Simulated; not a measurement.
Pulling on the N5–H6 bond in AlH6N (SMILES N.[AlH3]) (multiplicity 1 held, fragments rigid). Energies count from the point at 1.016 Å.
Geometry at that point (charge 0, multiplicity 1):
```xyz
8

Al    -0.6463    -0.1085     0.4767
H      0.0671    -0.8154     1.7178
H     -1.0928     1.4142     0.6527
H     -1.5252    -1.0271    -0.4891
N      1.0080     0.1692    -0.7435
H      0.7469     0.6228    -1.6143
H      1.4448    -0.7187    -0.9734
H      1.7049     0.7502    -0.2863
```

Signs of static correlation in cc-pV(D+d)Z, with CASSCF(2,2), from runs.

| R (Å) | T1 of restricted CCSD | ⟨S²⟩ of UHF | largest double amplitude of restricted CCSD | weight of the CASSCF reference in MRCISD | CASSCF natural occupations |
|---|---|---|---|---|---|
| 0.813 | 0.008 | 0.000 | 0.028 | 0.909 | 1.99 0.01 |
| 0.914 | 0.008 | 0.000 | 0.027 | 0.909 | 1.99 0.01 |
| 1.016 | 0.008 | 0.000 | 0.026 | 0.908 | 1.98 0.02 |
| 1.118 | 0.008 | 0.000 | 0.030 | 0.908 | 1.97 0.03 |
| 1.219 | 0.009 | 0.000 | 0.027 | 0.907 | 1.96 0.04 |
| 1.372 | 0.009 | 0.000 | 0.040 | 0.907 | 1.94 0.06 |
| 1.524 | 0.011 | 0.070 | … | 0.906 | 1.90 0.10 |
| 1.778 | 0.014 | 0.620 | 0.153 | 0.906 | 1.81 0.19 |
| 2.032 | … | 0.842 | 0.172 | 0.907 | 1.67 0.33 |
| 2.337 | 0.026 | 0.947 | 0.297 | 0.907 | 1.48 0.52 |
| 2.743 | 0.035 | 0.993 | 0.347 | 0.907 | 1.27 0.73 |
| 3.251 | 0.044 | 1.006 | 0.630 | 0.907 | 1.12 0.88 |

**Question.** What belongs in the gaps?

**Answer.** 
- 1.524, largest double amplitude of restricted CCSD: 0.095
- 2.032, T1 of restricted CCSD: 0.019

Doubts at one or more of the structures used: a restricted determinant that unrestricted orbitals would lower (R-CCSD(T)/cc-pV(D+d)Z); other coupled-cluster roots lie near (R-CCSD(T)/cc-pV(D+d)Z); a spin-contaminated determinant (U-CCSD(T)/cc-pV(D+d)Z); T1 above 0.05 (U-CCSD(T)/cc-pV(D+d)Z).
